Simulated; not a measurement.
The iodine ion I9+, 44 electrons, occupied as [Ar] 3d10 4s2 4p(1/2: 2, 3/2: 3) 4d(3/2: 4, 5/2: 5) (not the ground configuration).

Method: Dirac Kohn-Sham, BLYP, spin-unpolarised, spherical densities, finite nucleus; Fermi nuclear charge, rms radius 4.75 fm; computed with a radial shooting solver on a logarithmic mesh with Libxc functionals.

Energy parts (eV):
| part | energy |
|---|---|
| total | -193014.859 |
| kinetic | 204617.568 |
| electron-nucleus | -462522.708 |
| Hartree | 69712.785 |
| exchange-correlation | -4822.504 |

Orbitals (lengths in bohr, moments of r in powers of bohr; <r^-3> diverges for s and p1/2):
| orbital | occ. | eigenvalue (eV) | <r^-3> | <r> | <1/r> |
|---|---|---|---|---|---|
| 1s1/2 | 2 | -33118.22 | - | 0.02722 | 56.84 |
| 2s1/2 | 2 | -5243.628 | - | 0.1167 | 13.27 |
| 2p1/2 | 2 | -4930.233 | - | 0.09844 | 13.25 |
| 2p3/2 | 4 | -4631.223 | 5234 | 0.1041 | 12.22 |
| 3s1/2 | 2 | -1177.022 | - | 0.3135 | 4.734 |
| 3p1/2 | 2 | -1047.349 | - | 0.3037 | 4.646 |
| 3p3/2 | 4 | -990.9673 | 1009 | 0.3152 | 4.392 |
| 3d3/2 | 4 | -762.3485 | 161.5 | 0.2859 | 4.247 |
| 3d5/2 | 6 | -750.4749 | 149.4 | 0.2896 | 4.182 |
| 4s1/2 | 2 | -322.3572 | - | 0.7267 | 1.940 |
| 4p1/2 | 2 | -276.2707 | - | 0.7531 | 1.839 |
| 4p3/2 | 3 | -264.6137 | 209.5 | 0.7781 | 1.760 |
| 4d3/2 | 4 | -189.1831 | 27.50 | 0.8509 | 1.553 |
| 4d5/2 | 5 | -187.1947 | 25.30 | 0.8592 | 1.534 |

The highest occupied level is 4d5/2 at -187.19 eV. Summed over all electrons, <r^2> = 14.13 bohr^2, which gives a Langevin (diamagnetic) susceptibility term of -11.2 x 10^-6 cm^3/mol. The density falls to 0.001 e/bohr^3 at r = 2.19 bohr. The electron density at the nucleus is 2.49e+05 e/bohr^3.

Cost: the calculation behind this took 0.1 s (wall time) on one thread (processor not recorded).
